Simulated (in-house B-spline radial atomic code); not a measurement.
Radial electron density of Cm⁷⁷⁺, [Ne] 3s2 (3p3/2)4 3d3. Method: Dirac-Hartree-Fock, average of the jj configuration, Fermi nucleus of rms radius 5.81532 fm. Calculated with a B-spline radial code for spherical atoms.

Columns: r (bohr), 4πr²n(r) (electrons per bohr), bar.

```
0.000246    4.124 #
 0.00029    5.268 #
0.000342    6.696 ##
0.000403    8.463 ##
0.000475    10.65 ###
 0.00056    13.36 ###
0.000661     16.7 ####
0.000779    20.73 #####
0.000919    25.65 #######
 0.00108    31.41 ########
 0.00128    38.61 ##########
 0.00151    46.85 ############
 0.00178    56.32 ##############
  0.0021    67.11 #################
 0.00247    78.84 ####################
 0.00292    91.84 ########################
 0.00344      105 ###########################
 0.00405      118 ##############################
 0.00478      130 #################################
 0.00564    139.8 ####################################
 0.00665    146.4 ######################################
 0.00784    148.9 ######################################
 0.00925      147 ######################################
  0.0109    141.3 ####################################
  0.0129    133.4 ##################################
  0.0152    126.6 #################################
  0.0179    124.1 ################################
  0.0211    128.6 #################################
  0.0249    140.6 ####################################
  0.0293    156.3 ########################################
  0.0346    169.3 ############################################
  0.0408      171 ############################################
  0.0481    156.8 ########################################
  0.0567      130 #################################
  0.0669    101.2 ##########################
  0.0789    83.13 #####################
   0.093    80.01 #####################
    0.11    83.83 ######################
   0.129    80.74 #####################
   0.153    63.15 ################
    0.18    38.68 ##########
   0.212     17.6 #####
    0.25    5.663 #
   0.295    1.221 
   0.348   0.1672 
    0.41  0.01375 
   0.484 0.0005889
```

On this grid the curve has 3 maxima, near 0.00784, 0.0408, 0.11 bohr.

The 3p3/2 radial function P(r) = rR(r), positive near the nucleus, with its small component Q(r) (sign convention: Q ≈ (P' + κP/r)/2c):

```
r (bohr)         P          Q
0.000475  0.003767  -0.000681
0.000661  0.006932  -0.001256
0.000919   0.01269  -0.002301
 0.00128   0.02319   -0.00421
 0.00178   0.04197  -0.007629
 0.00247   0.07494   -0.01365
 0.00344    0.1329   -0.02428
 0.00478    0.2303   -0.04228
 0.00665    0.3895   -0.07202
 0.00925     0.634    -0.1186
  0.0129    0.9808    -0.1872
  0.0179     1.392    -0.2749
  0.0249     1.753    -0.3689
  0.0346     1.792    -0.4313
  0.0481     1.154    -0.4066
  0.0669    -0.318    -0.2551
   0.093    -2.093    -0.0192
   0.129     -2.97     0.1598
    0.18    -2.262     0.1714
    0.25   -0.9113    0.07835
   0.348    -0.162    0.01486
   0.484  -0.00972  0.0009259
```

Timing: the calculation behind this took 0.36 s of wall time on one thread (processor not recorded).
